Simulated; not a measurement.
One change: `B[CH2][Ga]([CH3])[F]` becomes `[CH3][Ga]([F])[SH]`.

PBE0-D4/def2-TZVP geometries, multiplicity 1. Each molecule was computed in one conformer, which needn't be the lowest.

Scalar relativity is left out up to krypton.

```tsv
property	`B[CH2][Ga]([CH3])[F]`
size of the dipole moment (B3LYP/def2-TZVPP) / D	2.60
LUMO energy (ωB97M-V/def2-TZVPP) / eV	0.04
HOMO–LUMO gap (PBE/def2-TZVPP) / eV	4.40
HOMO–LUMO gap (PBE0/def2-TZVPP) / eV	6.47
HOMO–LUMO gap (B3LYP/def2-TZVPP) / eV	5.99
HOMO energy (ωB97M-V/def2-TZVPP) / eV	-10.40
```

(1) Give the same properties after the change, and the shifts. (Best estimate.)

## Answers

(1) The calculation gave: 
```
                                        property  `[CH3][Ga]([F])[SH]`  shift
size of the dipole moment (B3LYP/def2-TZVPP) / D                  3.37   0.77
           LUMO energy (ωB97M-V/def2-TZVPP) / eV                  0.99   0.95
             HOMO–LUMO gap (PBE/def2-TZVPP) / eV                  5.14   0.74
            HOMO–LUMO gap (PBE0/def2-TZVPP) / eV                  7.16   0.69
           HOMO–LUMO gap (B3LYP/def2-TZVPP) / eV                  6.63   0.64
           HOMO energy (ωB97M-V/def2-TZVPP) / eV                -10.07   0.33
```

With PBE0 the HOMO rises by 0.38 eV and the LUMO rises by 1.07 eV, so the gap widens by about 0.69 eV. PBE moves the HOMO by 0.41 eV and ωB97M-V by 0.33 eV. Dipoles are sizes alone; their direction can turn.

B3LYP here is the variant with VWN-RPA as its local correlation; programs differ in this.

Positive LUMOs are unbound, so they and the gaps depend on the basis.

Wall times of runs on species here (8 to 12 atoms): PBE0-D4/def2-TZVPP single point (2 runs), 2.4 to 3.1 s each; B97M-V/def2-TZVPP single point, 8 s; wB97M-V/def2-TZVPP single point (2 runs), 9 to 12 s each; PBE0-D4/def2-TZVP relaxation (2 runs), 68 to 90 s each; PBE0-D4/def2-TZVP vibrational analysis, 93 s. They ran on 4 threads of Arm Neoverse V1 or Arm Neoverse V2 (where recorded). Some hosts were shared with other jobs. The program was a development build.
